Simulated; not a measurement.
Reaction (atomization): `[BH3-][O+]([SiH3])[SiH3]` → B• + 9 H• + O• + 2 Si•

Calculated with an electronic-structure code (gas phase, PBE0-D4/def2-TZVP geometries, no zero-point term in ΔE). CCSD(T)/CBS is the MP2 limit (def2-TZVPP, def2-QZVPP) plus CCSD(T) − MP2 in def2-TZVPP, frozen cores. This one scheme is used for every species, atoms too. DFT in def2-TZVPP. Open shells (•) are unrestricted, without spin–orbit coupling. Spin–orbit coupling would lower the free atoms: a little for B, O, Si.

CCSD(T)/CBS gives +4158.5 kJ/mol.

(1) Another level gave +4181.0 kJ/mol. Which?
A. BLYP/def2-TZVPP
B. CAM-B3LYP-D4/def2-TZVPP
C. r2SCAN0/def2-TZVPP
D. r2SCANh-D4/def2-TZVPP

(2) What do rigid-rotor, harmonic-oscillator terms from PBE0-D4/def2-TZVP frequencies (298.15 K, 1 bar) make of the CCSD(T)/CBS value? (Estimate.)

Largest T1 diagnostic among the species: 0.014.

Results:

(1) B. CAM-B3LYP-D4 4181.0, r2SCANh-D4 4133.1, r2SCAN0 4107.5, BLYP 4048.7 kJ/mol.

(2) The program gave: ΔZPE = -227.9 kJ/mol, ΔH = +3987.8 kJ/mol, ΔS = 1325 J/(mol·K), ΔG = +3592.7 kJ/mol. Open shells count their whole term as degenerate.

Leaving LDA and LC-ωPBE aside and taking each functional with its dispersion term where it has one, the values, not all of them listed here, spread over 145.9 kJ/mol, from revPBE-D4 to CAM-B3LYP-D4. LDA lies +513.7 kJ/mol from PBE without D4, its usual overbinding. In def2-TZVPP, CCSD(T) changes the Hartree–Fock value by +870.5 kJ/mol (the triples alone add +33.6 kJ/mol) and MP2 by +869.8 kJ/mol; breaking electron pairs costs correlation energy, which Hartree–Fock lacks.

For atomizations the MP2-based limit and the directly extrapolated one differ by several kJ/mol either way, and by 10 to 25 for some Ge, Se and Sn compounds, so smaller differences from it don't rank the levels.

Wall-clock times of runs on species here (13 atoms): revPBE-D4/def2-TZVPP single point, 2 s; PBE0-D4/def2-TZVPP single point, 2.8 s; B3LYP-D4/def2-TZVPP single point, 3.9 s; r2SCANh-D4/def2-TZVPP single point, 3.9 s; PBE0-D4/def2-TZVP relaxation, 63 s; PBE0-D4/def2-TZVP vibrational analysis, 2.2 min. They ran on 4 threads (processor not recorded). The program was a development build.
